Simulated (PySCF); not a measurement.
Molecular orbitals of BAt⁺

BP86 at R = 2.066 Å; B cc-pVDZ, At cc-pVDZ-PP with ECP60; scalar-relativistic core potentials (PySCF 2.14). State: ²Σ⁺ (doublet), unpaired electrons σ ↑. Only the outer orbitals are listed, counted within each symmetry, core potentials removing the inner ones.

```csv
spin,orbital,occ.,ε (eV),on B (%),main shells (%)
α,5σ,1,-27.31,9,91 At s
α,6σ,1,-18.47,59,"57 B s, 34 At p"
α,3π,1,-14.11,21,"79 At p, 20 B p"
α,3π,1,-14.11,21,"79 At p, 20 B p"
α,7σ,1,-14.07,75,"43 B p, 31 B s, 25 At p"
α,4π,0,-10.31,77,"77 B p, 20 At p"
α,4π,0,-10.31,77,"77 B p, 20 At p"
α,8σ,0,-6.52,49,"44 B p, 43 At p, 10 At d"
β,5σ,1,-27.23,9,91 At s
β,6σ,1,-17.95,51,"44 B s, 41 At p"
β,3π,1,-14.01,15,"85 At p, 14 B p"
β,3π,1,-14.01,15,"85 At p, 14 B p"
β,7σ,0,-11.56,77,"53 B s, 23 B p, 23 At p"
β,4π,0,-9.40,82,"82 B p, 14 At p"
β,4π,0,-9.40,82,"82 B p, 14 At p"
```

Question: Which are the highest filled and the lowest empty level, where do they sit, and how wide is the gap?

Answer: Highest filled β 3π at -14.01 eV (in %: 85 At p, 14 B p); lowest empty β 7σ at -11.56 eV (in %: 53 B s, 23 B p, 23 At p); the gap at BP86 is 2.45 eV.

| Item | Value |
| --- | --- |
| bond order (Mayer) | 2.09 |
| ⟨S²⟩ | 0.765 |
| charge on B (Mulliken, basis-dependent) | 0.26 |
| charge on B (Löwdin, basis-dependent) | 0.15 |
| dipole moment (positive dipole points towards At; it is taken about the centre of mass and depends on that origin) | -2.63 D |

Spin–orbit coupling is left out, which matters for elements this heavy, above all for dissociation energies. The state was picked by a PBE0 search and need not be the measured ground state.
